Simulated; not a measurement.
Values are calculated unless marked as measured or tabulated.
Q: The mean radii <r> (bohr) of the occupied orbitals of an atom or ion are listed with their occupations. Level of theory: scalar-relativistic Kohn-Sham, LDA (Slater exchange, VWN5 correlation), spin-polarised, spherical densities, finite nucleus; Fermi nuclear charge, rms radius of each element as measured or else 0.836 A^(1/3) + 0.57 fm (a radial shooting solver on a logarithmic mesh with Libxc functionals).

orbital  occ.      <r>
1s up       1  0.01276
1s down     1  0.01276
2s up       1  0.05181

Name the element and its charge. Open shells, if any, are filled with parallel spins first.

A: Z = 96, curium, charge +93: Cm93+ in [He] 2s1. The 1s radius gives Z: for a bare nucleus <r> = (2 gamma + 1)/(2Z) with gamma = sqrt(1 - (Z/c)^2), 0.01264 bohr for Z = 96, and screening makes it slightly larger (0.01276 here). The occupations add up to 3, and the charge is Z minus that.

The calculation behind this took 0.03 s of wall time on one thread (processor not recorded).
